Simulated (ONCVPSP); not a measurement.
## Th: one change to an ONCV potential, before and after

ONCVPSP 4.0.1 input, shortened (lines: element, Z, core and valence counts, functional; n l f; lmax; l rc ep ncon nbas qcut; lloc lpopt rc5 dvloc0; l nproj debl; icmod fcfact rcfact), PBE, scalar-relativistic:

```
  Th 90.00   13    4        4      upf
    1    0    2.00
    2    0    2.00
    2    1    6.00
    3    0    2.00
    3    1    6.00
    3    2   10.00
    4    0    2.00
    4    1    6.00
    4    2   10.00
    4    3   14.00
    5    0    2.00
    5    1    6.00
    5    2   10.00
    6    0    2.00
    6    1    6.00
    6    2    2.00
    7    0    2.00
    3
    0    2.80    0.00    3    7    5.10
    1    2.50    0.00    4    8    4.40
    2    3.90    0.00    4    9    3.60
    3    4.10    0.39    4    9    2.90
    4    5    1.80   -1.00
    0    2    2.90
    1    2    1.90
    2    2    3.10
    3    2    2.60
    0    0.00    0.00
```

In the f channel the program set the typed energies aside and used -0.140, 2.460 Ha.

Change: s: qcut 3.7; p: qcut 3.2; d: qcut 2.6; f: qcut 2.1.

Cutoffs: the cutoffs (Ha) at which the residual kinetic energy of the hardest occupied pseudo-wave falls to 1 and 0.1 mHa per electron; they do not see the model core or the augmentation charge, which bear on the density cutoff. Errors are all-electron minus pseudo energies relative to the spin-unpolarised reference configuration.

**Question.** What does the change do?

**Answer.** The potential gets neither clearly harder nor softer (7.6 Ha and 9.5 Ha → 4.3 Ha and 28 Ha); the p channel sets the loose cutoff, while the largest relative change is in s, which becomes softer; the lowest positive-energy flag moves from s at 12.0 eV to s at 4.4 eV; of the 4 tests that both files solve, the error grows in 4 and shrinks in 0 by more than 15 % and 0.3 meV (median size 10.2 → 176.2 meV); neither file shows a bound ghost.

```tsv
quantity	base	changed
cutoff, loose	7.6 Ha	4.3 Ha
cutoff, tight	9.5 Ha	28 Ha
loose cutoff by channel	s 7.6 Ha, p 6.9 Ha, d 4.2 Ha	s 3.5 Ha, p 4.3 Ha, d 3.8 Ha
bound ghosts	none	none
GHOST(+) flags under 300 eV	s at 12.0 eV, f at 61.7 eV, p at 98.8 eV, d at 149.4 eV	s at 4.4 eV, d at 59.4 eV, f at 70.4 eV, p at 81.9 eV
error for 6s2 6p6 6d2 7s1, meV [ΔE 6.89 eV]	-4.1	-29
error for 6s2 6p6 6d2 7s0, meV [ΔE 19.07 eV]	-16	-166
error for 6s2 6p6 6d1 7s0, meV [ΔE 37.89 eV]	-1.9	-186
error for 6s1 6p6 6d2 7s2, meV [ΔE 50.84 eV]	-225	-460
s: phases at 2.83 bohr within 0.05 rad from the reference energy up to (Ha; the scan ends near 5)	0.4	0.1
p: phases at 2.55 bohr within 0.05 rad from the reference energy up to (Ha; the scan ends near 5)	3.1	2.8
d: phases at 3.96 bohr within 0.05 rad from the reference energy up to (Ha; the scan ends near 5)	0.6	0.0
f: phases at 4.16 bohr within 0.05 rad from the reference energy up to (Ha; the scan ends near 5)	-0.1	-0.1
```

Base: The cutoffs count occupied waves only; projector 2 of the f channel, the hardest unoccupied one, needs 23 Ha at the loose tolerance. Changed file: The cutoffs count occupied waves only; projector 2 of the d channel, the hardest unoccupied one, needs 27 Ha at the loose tolerance.

Of two timed runs behind this, the shorter took 5.5 s of wall time and the longer 5.6 s, on one thread (processor not recorded).
